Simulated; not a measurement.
Species: Sb2+. Configuration: [Kr] 4d10 5s2 5p1 (the NIST ground configuration). Method: scalar-relativistic Kohn-Sham, BP86, spin-unpolarised, spherical densities, finite nucleus; Fermi nuclear charge, rms radius 4.6802 fm; computed with a radial shooting solver on a logarithmic mesh with Libxc functionals.

Radial electron density D(r) = 4 pi r^2 rho(r):

```
   r/bohr * D(r) (the largest magnitude, 84.4, reaches the edge; | marks zero)
  0.00288 |     *
 0.003352 |       *
 0.003903 |         *
 0.004543 |            *
 0.005289 |               *
 0.006207 |                  *
 0.007226 |                      *
 0.008412 |                          *
 0.009793 |                              *
   0.0114 |                                  *
  0.01327 |                                     *
  0.01545 |                                        *
  0.01799 |                                          *
  0.02111 |                                          *
  0.02457 |                                         *
  0.02861 |                                       *
   0.0333 |                                     *
  0.03877 |                                    *
  0.04514 |                                     *
  0.05255 |                                         *
  0.06117 |                                              *
  0.07178 |                                                   *
  0.08357 |                                                      *
  0.09729 |                                                     *
   0.1133 |                                                 *
   0.1319 |                                           *
   0.1535 |                                      *
   0.1787 |                                      *
    0.208 |                                         *
   0.2441 |                                            *
   0.2842 |                                           *
   0.3309 |                                    *
   0.3852 |                          *
   0.4484 |                 *
    0.522 |             *
   0.6077 |              *
   0.7075 |               *
   0.8302 |               *
   0.9665 |            *
    1.125 |        *
     1.31 |     *
    1.525 |   *
    1.775 | *
    2.067 | *
    2.406 |*
    2.823 |*
    3.287 *
    3.826 *
    4.455 *
    5.186 *
    6.037 *
    7.028 *
```

D(r) has 4 maxima, at r = 0.0200, 0.0877, 0.256, 0.748 bohr, and minima at 0.0391, 0.168, 0.548 bohr, inside which lie 2.00, 11.14, 28.96 electrons.

The run behind this took 0.12 s (wall time) on one thread (processor not recorded).
